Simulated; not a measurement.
The numbers below are computed, except where a source is named.
Species: Ds. Configuration: [Hg] 5f14 6p5 6d9 7s1 7p1 (a chosen configuration; the ground configuration is not known). Level of theory: scalar-relativistic Kohn-Sham, XLYP, spin-polarised, spherical densities, finite nucleus; open shells are filled with parallel spins first (spin-orbit coupling, left out, can overturn this in heavy ions); Fermi nuclear charge, rms radius 6.05 fm (estimated from 0.836 A^(1/3) + 0.57 fm) (a radial shooting solver on a logarithmic mesh with Libxc functionals).

Local quantities along the radius. ELF = 1/(1 + alpha^2) is the electron localisation function; alpha = (tau - tau_W)/tau_unif compares the Pauli kinetic energy density with that of the uniform gas (summed over spins). tau is taken from the large components.

```
   r/bohr * ELF (the largest magnitude, 1, reaches the edge; | marks zero)
 0.000542 |                                                      *
0.0006361 |                                                      *
0.0007524 |                                                      *
 0.000883 |                                                      *
 0.001045 |                                                      *
 0.001226 |                                                      *
  0.00145 |                                                      *
 0.001702 |                                                      *
 0.002013 |                                                      *
 0.002381 |                                                      *
 0.002794 |                                                      *
 0.003305 |                                                      *
 0.003879 |                                                     *
 0.004588 |                                                     *
 0.005385 |                                                    *
  0.00637 |                                                 *
 0.007475 |                                             *
 0.008842 |                                    *
  0.01046 |                          *
  0.01227 |                   *
  0.01452 |                 *
  0.01704 |                     *
  0.02016 |                            *
  0.02365 |                                   *
  0.02798 |                                        *
  0.03284 |                                        *
  0.03884 |                                    *
  0.04595 |                          *
  0.05392 |                   *
  0.06379 |                    *
  0.07485 |                            *
  0.08855 |                                    *
   0.1039 |                                     *
   0.1229 |                            *
   0.1442 |                   *
   0.1706 |                    *
   0.2019 |                                *
   0.2369 |                                      *
   0.2802 |                                  *
   0.3288 |                     *
    0.389 |               *
   0.4565 |                          *
     0.54 |                                   *
   0.6337 |                                 *
   0.7496 |                           *
   0.8867 |                       *
    1.041 |                        *
    1.231 |                           *
    1.445 |                           *
    1.709 |                         *
    2.005 |                       *
    2.372 |                    *
    2.784 |                 *
    3.293 |             *
    3.895 |          *
    4.571 |        *
    5.407 |        *
    6.346 |      *
    7.507 |    *
    8.809 | *
    10.42 |*
    12.23 *
    14.47 *
```

On this mesh the ELF has minima near r = 0.015, 0.054, 0.14, 0.39, 0.89 bohr, which separate the shells, and maxima near 0.033 (0.75), 0.10 (0.68), 0.24 (0.70), 0.54 (0.65), 1.4 (0.51).

Run time: the run behind this needed 0.52 s of wall time on one thread (processor not recorded).
